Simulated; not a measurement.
The input (input.yaml):

```yaml
crystal:
  periodic: [false, false, false]
  atoms:
    - { symbol: B, position_ang: [0.0, 0.0, 0.0] }
    - { symbol: "N", position_ang: [0.0, 0.0, 1.9] }
    - { symbol: H, position_ang: [-0.877, -0.2713, 2.43] }
    - { symbol: H, position_ang: [0.877, 0.2713, 2.43] }
    - { symbol: "N", position_ang: [1.3423, 0.0, -0.775] }
    - { symbol: H, position_ang: [1.8089, -0.9179, -1.0268] }
    - { symbol: H, position_ang: [1.7937, 0.9179, -1.0532] }
    - { symbol: "N", position_ang: [-1.3423, 0.0, -0.775] }
    - { symbol: H, position_ang: [-2.0112, -0.8164, -0.6764] }
    - { symbol: H, position_ang: [-1.5914, 0.8164, -1.4036] }
    - { symbol: Cl, position_ang: [-0.6285, 1.9511, 0.6811] }
    - { symbol: H, position_ang: [-0.3496, 1.0854, 1.745] }
basis:
  gaussian: { orbitals: "6-31G*" }
hamiltonian:
  xc: hf
relax:
  f_tol: 0.15
  max_steps: 25
  restrain:
    - { distance: [0, 10], at: 3.06, k: 30.0 }
    - { distance: [11, 1], at: 2.26, k: 30.0 }
    - { distance: [0, 1], at: 1.55, k: 30.0 }
    - { distance: [11, 10], at: 1.37, k: 30.0 }
output:
  orbitals: {}
```

Launched with:

```bash
$ dft run input.yaml --threads 1 --pin off --max-ram 2048MiB --backend cpu --events-out ev --progress --plain --runs-dir out
```

Hardware: 1 thread of Arm Neoverse V1, with other jobs on the host.

Problem. Roughly how long does this run take, and how much memory?

Solution. 42 s, with a peak of 0.18 GiB, for 16 ionic steps.
